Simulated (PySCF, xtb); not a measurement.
methoxy(methylsulfanyl)methane (C3H8OS), SMILES O(C)CSC. Other conformers were not sampled.

Harmonic wavenumbers (cm⁻¹) from GFN2-xTB in xtb 6.7.1 at its own minimum, in rising order: 25, 125, 153, 177, 223, 321, 447, 684, 739, 904, 948, 958, 977, 1113, 1132, 1146, 1248, 1268, 1320, 1401, 1427, 1449, 1452, 1462, 1479, 2840, 2918, 2947, 2969, 3017, 3020, 3039, 3067.

Question: What does r2SCAN-D4/def2-SVP (PySCF) give at its own minimum? (Estimate from the structure and the level; the computed values follow.)

Answer: 78, 145, 153, 245, 272, 339, 459, 677, 727, 894, 961, 967, 1013, 1146, 1168, 1205, 1293, 1316, 1338, 1432, 1440, 1449, 1453, 1458, 1486, 2961, 2968, 3033, 3052, 3132, 3140, 3150, 3159. Paired by order, the mean absolute difference is 42 cm⁻¹ and the zero-point energies are 66.3 and 68.2 kcal/mol.
